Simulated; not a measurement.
Reactions of C2H7FSi2 (`FC[SiH]1C[SiH2]1`).

Gas-phase electronic energies from the program, PBE0-D4/def2-TZVP geometries. CCSD(T)/CBS adds triple-zeta CCSD(T) − MP2 to the extrapolated MP2 energy (def2 sets, frozen cores). This one scheme is used for every species, atoms too. For atomizations the MP2-based limit and the directly extrapolated one differ by several kJ/mol either way, and by 10 to 25 for some Ge, Se and Sn compounds, so smaller differences from it don't rank the levels. Functionals use def2-TZVPP. No spin–orbit coupling; open shells (•) take unrestricted orbitals. Spin–orbit coupling would lower the free atoms: a little for C, F, Si. Elements past krypton have def2 core potentials. For I outer-core shells are correlated without core-valence functions, so the limit isn't a true one: a few kJ/mol of doubt a bond, and 10 to 20 or more in all where bonds break to atoms. Each species was taken in one conformer, which may not be the lowest. Close contacts that the SMILES don't draw, and that count in the energies: H···Si 1.63 Å in `FC[SiH]1C[SiH2]1`; H···Si 1.63 Å in `O[SiH]1C[SiH2]1`.

| reaction | CCSD(T)/CBS(def2) (kJ/mol) |
| --- | --- |
| `FC[SiH]1C[SiH2]1` + H₂ → `C1[SiH2][SiH2]1` + fluoromethane | -73 |
| `FC[SiH]1C[SiH2]1` → `FC1C[SiH2][SiH2]1` | -70 |
| `FC[SiH]1C[SiH2]1` → `F[Si]1([SiH3])CC1` | -227 |
| `FC[SiH]1C[SiH2]1` + HCl → `Cl[SiH]1C[SiH2]1` + fluoromethane | ? |
| `FC[SiH]1C[SiH2]1` → 2 C• + F• + 7 H• + 2 Si• | 4100 |
| `FC[SiH]1C[SiH2]1` + HI → `I[SiH]1C[SiH2]1` + fluoromethane | -145 |
| `FC[SiH]1C[SiH2]1` + `NC[SiH3]` → `FCNC[SiH3]` + `C1[SiH2][SiH2]1` | ? |
| `FC[SiH]1C[SiH2]1` + H₂O → `O[SiH]1C[SiH2]1` + fluoromethane | ? |
| `FC[SiH]1C[SiH2]1` → `F[SiH2]/C=C/[SiH3]` | -267 |
| `FC[SiH]1C[SiH2]1` → `FC1([SiH3])C[SiH2]1` | 8 |

Task: Fill in the missing values. (An estimate is asked.)

Result: The calculation gave: `FC[SiH]1C[SiH2]1` + HCl → `Cl[SiH]1C[SiH2]1` + fluoromethane: -143.3 kJ/mol; `FC[SiH]1C[SiH2]1` + `NC[SiH3]` → `FCNC[SiH3]` + `C1[SiH2][SiH2]1`: -36.0 kJ/mol; `FC[SiH]1C[SiH2]1` + H₂O → `O[SiH]1C[SiH2]1` + fluoromethane: -109.1 kJ/mol.

Largest T1 diagnostic: 0.014, for `O[SiH]1C[SiH2]1`.

Wall-clock times of runs on species here (2 to 13 atoms): PBE0-D4/def2-TZVPP single point (16 runs), 0.05 to 4.1 s each; PBE0-D4/def2-TZVP relaxation (16 runs), 0.15 to 42 s each; CCSD(T)/def2-TZVPP single point (16 runs), 0.1 s to 4 min each; PBE0-D4/def2-TZVP vibrational analysis (16 runs), 0.15 s to 6.8 min each. They ran on 2 to 4 threads of various AMD EPYC and Arm Neoverse processors (where recorded). Some hosts were shared with other jobs. The program was a development build.
